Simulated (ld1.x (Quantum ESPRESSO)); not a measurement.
Fe (Z = 26) PAW: all-electron and pseudo phase curves

ld1.x (Quantum ESPRESSO) 7.5 input, shortened:

```
&input
   title='Fe', zed=26., rel=1, dft='PBE', iswitch=3,
   config='[Ar] 3d6 4s2 4p0'
 /
 &inputp
   pseudotype=3, lpaw=.true., tm=.true., lloc=-1, rcloc=1.30,
   nlcc=.true., new_core_ps=.true., rcore=1.25,
   which_augfun='BESSEL', rmatch_augfun=0.90
 /
6
3S  1  0   2.00   0.00  1.20  1.40  0.0
4S  2  0   2.00   0.00  1.20  1.40  0.0
3P  2  1   6.00   0.00  1.30  1.65  0.0
4P  3  1   0.00   0.00  1.30  1.65  0.0
3D  3  2   6.00   0.00  1.60  2.00  0.0
3D  3  2   0.00   0.45  1.60  2.00  0.0
 &test
   configts(1)='3s2 3p6 3d6 4s2 4p0'
 /
```

The phase is arctan(r·u′/u) with u = r·R(r), unwrapped; energies in Ry, scanned from -9 to 5 Ry. A pole is an energy at which the radial function vanishes at the test radius. The pseudo phase is shifted by a multiple of π to meet the all-electron one at the reference energy, and phase errors are pseudo minus all-electron; the curves can meet again beyond the range given. Levels narrower than the energy grid can be missing from the lists of poles.

Question: For each channel, where are the poles, and over which energies does the pseudopotential scatter like the atom?

Answer:

```
channel  radius (bohr)  reference energy (Ry)  poles, all-electron  poles, pseudo  unbroken range about the reference energy with phases within 0.05 rad  phase error 1 Ry above the reference energy (rad)
      s           2.19                  -0.39          -6.88, 3.28    -6.88, 3.30                                                        the whole range                                             +0.000
      p           2.19                  -0.10          -4.35, 4.49    -4.35, 2.27                                                              below 0.6                                             -0.136
      d           2.19                  -0.55                -0.27    -0.27, 4.57                                                              below 1.8                                             +0.000
```

The ghost test of this file was not conclusive. Its overlap operator is not positive definite in a basis up to 400 Ry (lowest eigenvalue p -0.50), so the file is unfit for use: the generalised eigenproblem breaks down once the basis is large enough, and its test numbers describe a broken file.

Phases in the s channel:

| E (Ry) | all-electron | pseudo |
| --- | --- | --- |
| -9.00 | 1.405 | 1.405 |
| -8.52 | 1.398 | 1.398 |
| -8.04 | 1.390 | 1.390 |
| -7.56 | 1.377 | 1.377 |
| -7.08 | 1.319 | 1.319 |
| -6.60 | -1.736 | -1.736 |
| -6.12 | -1.762 | -1.761 |
| -5.64 | -1.776 | -1.776 |
| -5.16 | -1.790 | -1.790 |
| -4.68 | -1.806 | -1.806 |
| -4.20 | -1.823 | -1.823 |
| -3.72 | -1.845 | -1.845 |
| -3.24 | -1.873 | -1.873 |
| -2.76 | -1.908 | -1.908 |
| -2.28 | -1.958 | -1.958 |
| -1.80 | -2.031 | -2.031 |
| -1.32 | -2.151 | -2.151 |
| -0.84 | -2.376 | -2.376 |
| -0.36 | -2.849 | -2.849 |
| 0.12 | -3.606 | -3.606 |
| 0.60 | -4.130 | -4.130 |
| 1.08 | -4.379 | -4.378 |
| 1.56 | -4.511 | -4.510 |
| 2.04 | -4.592 | -4.591 |
| 2.52 | -4.648 | -4.648 |
| 3.00 | -4.691 | -4.690 |
| 3.48 | -4.726 | -4.725 |
| 3.96 | -4.757 | -4.756 |
| 4.44 | -4.786 | -4.784 |
| 4.92 | -4.815 | -4.812 |

Cost: the calculation behind this needed 1.4 s of wall time on one thread (processor not recorded).
